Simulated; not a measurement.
`FBN[CH2][SnH3]` + `CCN` → `CC[NH][SnH3]` + `CNBF`  (ligand exchange at the Sn–C bond)

Program: an electronic-structure code. Geometries: PBE0-D4/def2-TZVP. ΔE: electronic, gas phase. CBS: MP2 limit from def2 TZ/QZ plus the TZ coupled-cluster correction, frozen cores. This one scheme is used for every species. DFT in def2-TZVPP. B3LYP here is the variant with VWN-RPA as its local correlation; programs differ in this. HSE06 is defined as in plane-wave codes. def2 core potentials past Kr. For Sn outer-core shells are correlated without core-valence functions, which leaves a few kJ/mol of doubt a bond. Each species was taken in one conformer, which may not be the lowest.

`FBN[CH2][SnH3]`:

Z-matrix (Å, degrees):
```
C
Sn 1 2.170
N 1 1.446 2 112.5
H 1 1.093 2 108.9 3 123.6
H 1 1.090 2 107.9 3 -120.1
H 2 1.712 1 107.7 3 -53.2
H 2 1.706 1 109.2 3 65.1
H 2 1.709 1 111.2 3 -173.1
B 3 1.391 1 126.6 2 -110.4
H 3 1.007 1 115.4 2 67.7
F 9 1.340 3 119.4 1 -0.8
H 9 1.196 3 121.3 1 179.1
```

`CCN`:

Z-matrix (Å, degrees):
```
C
C 1 1.521
H 1 1.094 2 110.9
H 1 1.094 2 111.5 3 120.1
H 1 1.094 2 110.9 3 -119.7
N 2 1.454 1 115.8 3 59.8
H 2 1.095 1 109.6 3 -178.0
H 2 1.095 1 109.6 3 -62.3
H 6 1.013 2 110.3 1 -58.7
H 6 1.013 2 110.3 1 58.7
```

`CC[NH][SnH3]`:

Z-matrix (Å, degrees):
```
C
C 1 1.517
H 1 1.093 2 111.1
H 1 1.092 2 110.5 3 -120.9
H 1 1.094 2 110.7 3 119.6
N 2 1.454 1 111.1 3 178.4
H 2 1.103 1 109.0 3 -55.9
H 2 1.096 1 109.0 3 59.4
Sn 6 2.028 2 118.5 1 -170.3
H 6 1.013 2 110.5 1 57.7
H 9 1.706 6 105.8 2 64.3
H 9 1.718 6 112.2 2 -54.9
H 9 1.705 6 106.4 2 -176.0
```

`CNBF`:

Cartesian coordinates in Å:
```
C -0.546 -0.699 -0.738
N 0.432 -0.209 0.203
B 0.420 1.035 0.817
F 1.402 1.351 1.673
H -1.046 -1.600 -0.370
H -1.306 0.067 -0.895
H -0.094 -0.931 -1.707
H 1.182 -0.848 0.416
H -0.444 1.835 0.602
```

Is it downhill or uphill in electronic energy at CCSD(T)/CBS, and by how much? (Estimate.)

Computed: Downhill: ΔE = -19.4 kJ/mol.

What do these levels give: r2SCAN-D4, B97M-V, B3LYP-D4, HSE06-D4, B2PLYP, revPBE, PBE0, B3LYP, RPA@PBE/def2-TZVPP, CCSD/def2-TZVPP, MP2/def2-QZVPP, SCS-MP2/def2-QZVPP? (Best estimate.)

The program gave: r2SCAN-D4 -17.2, B97M-V -22.4, B3LYP-D4 -18.1, HSE06-D4 -14.2, B2PLYP -20.3, revPBE -13.7, PBE0 -14.5, B3LYP -18.5, RPA@PBE/def2-TZVPP -19.6, CCSD/def2-TZVPP -19.0, MP2/def2-QZVPP -20.5, SCS-MP2/def2-QZVPP -23.1 kJ/mol.

Largest T1 diagnostic among the species: 0.013.

From BLYP to BHLYP (50 % exact exchange), in def2-TZVPP and without D4, ΔE moves by −3.6 kJ/mol. In def2-TZVPP, CCSD(T) changes the Hartree–Fock value by +8.9 kJ/mol (the triples alone add +0.5 kJ/mol) and MP2 changes it by +7.7 kJ/mol. Leaving LDA and LC-ωPBE aside and taking each functional with its dispersion term where it has one, the values, not all of them listed here, spread over 9.3 kJ/mol, from B97M-V to PBE-D4.

Wall-clock times of runs on species here (9 to 13 atoms): PBE-D4/def2-TZVPP single point (4 runs), 1.2 to 5.5 s each on 2 to 4 threads; LC-wPBE/def2-TZVPP single point (3 runs), 2 to 3.8 s each on 2 to 4 threads; r2SCAN-D4/def2-TZVPP single point (4 runs), 2 to 11 s each on 2 to 4 threads; CCSD(T)/def2-QZVPP single point, 10 s on one NVIDIA H100 GPU, with 2 threads; MP2/def2-QZVPP single point (3 runs), 8.5 to 55 s each on 2 to 4 threads; CCSD(T)/def2-TZVPP single point (4 runs), 3.8 s to 12 min each on 2 to 4 threads, plus one NVIDIA H100 GPU for one of the runs. They ran on various AMD EPYC and Arm Neoverse processors (where recorded). Some hosts and some GPUs were shared, so the times are rough. The program was a development build.
